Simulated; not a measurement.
Geometry optimisation, DFT PBE, scalar-relativistic, plane waves, PAW.

Input file:

```yaml
crystal:
  lattice:
    - [5.048742, 0.0, 0.0]
    - [2.524371, 4.372339, 0.0]
    - [0.0, 0.0, 16.676426]
  atoms:
    - { symbol: H, position: [0.16666668, 0.16666667, 0.05996489] }
    - { symbol: H, position: [0.66666673, 0.16666667, 0.05996489] }
    - { symbol: H, position: [0.16666669, 0.6666667, 0.05996489] }
    - { symbol: H, position: [0.66666673, 0.6666667, 0.05996489] }
    - { symbol: C, position: [0.16666668, 0.16666667, 0.12592626] }
    - { symbol: C, position: [0.66666673, 0.16666667, 0.12592626] }
    - { symbol: C, position: [0.16666669, 0.6666667, 0.12592626] }
    - { symbol: C, position: [0.66666673, 0.6666667, 0.12592626] }
    - { symbol: C, position: [-0.16666667, 0.33333335, 0.15682528] }
    - { symbol: C, position: [0.33333337, 0.33333335, 0.15682528] }
    - { symbol: C, position: [-0.16666666, 0.83333337, 0.15682528] }
    - { symbol: C, position: [0.33333338, 0.83333337, 0.15682528] }
    - { symbol: C, position: [-0.16666667, 0.33333335, 0.24952232] }
    - { symbol: C, position: [0.33333337, 0.33333335, 0.24952232] }
    - { symbol: C, position: [-0.16666666, 0.83333337, 0.24952232] }
    - { symbol: C, position: [0.33333338, 0.83333337, 0.24952232] }
    - { symbol: C, position: [0.0, 0.0, 0.28042133] }
    - { symbol: C, position: [0.50000004, 0.0, 0.28042133] }
    - { symbol: C, position: [1.0e-08, 0.50000002, 0.28042133] }
    - { symbol: C, position: [0.50000005, 0.50000002, 0.28042133] }
    - { symbol: P, position: [0.61111118, 0.77777781, 0.3769648] }
    - { symbol: H, position: [1.05555566, 0.88888893, 0.33918692] }
    - { symbol: H, position: [0.35966728, 0.7254979, 0.4017303] }
    - { symbol: H, position: [0.91483206, 0.52632871, 0.4017303] }
basis:
  ecutwfc: 420.0
kpoints:
  mp_grid: { grid: [3, 3, 1] }
hamiltonian:
  xc: pbe
  pseudopotentials: { kind: paw, paw: { folder: soft_1 } }
scf:
  occupations: { method: fermi_dirac, width: 0.05 }
  lower_state_search: "off"
relax:
  f_tol: 0.03
  max_steps: 60
  adjacent_minimum: "off"
  constraints: [{ sites: [0, 1, 2, 3, 4, 5, 6, 7, 8, 9, 10, 11] }]
```

Command:

```bash
$ dft run input.yaml --threads 1 --pin off --max-ram 3072MiB --backend cpu --events-out ev --progress --plain --runs-dir out
```

Problem. Where does it end, and by what steps?

Solution. It converged. Limits of this set-up: thin slab, slab without dipole correction, no dispersion correction for a molecule that may bind weakly, a typed lattice constant that wasn't relaxed here. After 13 steps the energy has fallen by 4.602 eV; H24 moved furthest, 1.03 Å. Parted: P21–H24 (1.48 → 2.11 Å). Joined: C19–H24 (2.06 → 1.10 Å), C20–P21 (2.38 → 2.06 Å).

| step | energy less start (eV) | largest force component (eV/Å) | accepted |
| --- | --- | --- | --- |
| 0 | 0.0000 | 3.893 | yes |
| 1 | -1.3339 | 2.071 | yes |
| 2 | -2.0165 | 1.229 | yes |
| 3 | -2.4186 | 1.617 | yes |
| 4 | -2.8975 | 2.019 | yes |
| 5 | -3.4939 | 2.550 | yes |
| 6 | -4.0006 | 2.327 | yes |
| 7 | -4.2649 | 3.506 | yes |
| 8 | -4.4776 | 0.677 | yes |
| 9 | -4.5658 | 0.780 | yes |
| 10 | -4.5892 | 0.361 | yes |
| 11 | -4.6012 | 0.073 | yes |
| 12 | -4.6016 | 0.092 | yes |
| 13 | -4.6022 | 0.012 | yes |

```xyz
24
Lattice="5.0487 0.0000 0.0000 2.5244 4.3723 0.0000 0.0000 0.0000 16.6764" Properties=species:S:1:pos:R:3
H 1.262 0.729 1.000
H 3.787 0.729 1.000
H 2.524 2.915 1.000
H 5.049 2.915 1.000
C 1.262 0.729 2.100
C 3.787 0.729 2.100
C 2.524 2.915 2.100
C 5.049 2.915 2.100
C 0.000 1.457 2.615
C 2.524 1.457 2.615
C 1.262 3.644 2.615
C 3.787 3.644 2.615
C 0.012 1.471 4.160
C 2.558 1.438 4.276
C 1.256 3.627 4.160
C 3.763 3.657 4.123
C -0.032 0.018 4.622
C 2.498 -0.073 4.704
C 1.296 2.166 4.651
C 3.836 2.246 4.704
P 4.592 3.177 6.378
H 7.505 4.410 5.714
H 3.432 3.846 6.860
H 6.341 2.169 5.753
```

Whether the end is a true minimum wasn't checked by a vibrational analysis.

Time of the run: 3 min on 1 thread of Intel(R) Xeon(R) Processor @ 2.50GHz (Skylake/Cascade Lake) (shared host), peak memory 0.55 GiB.
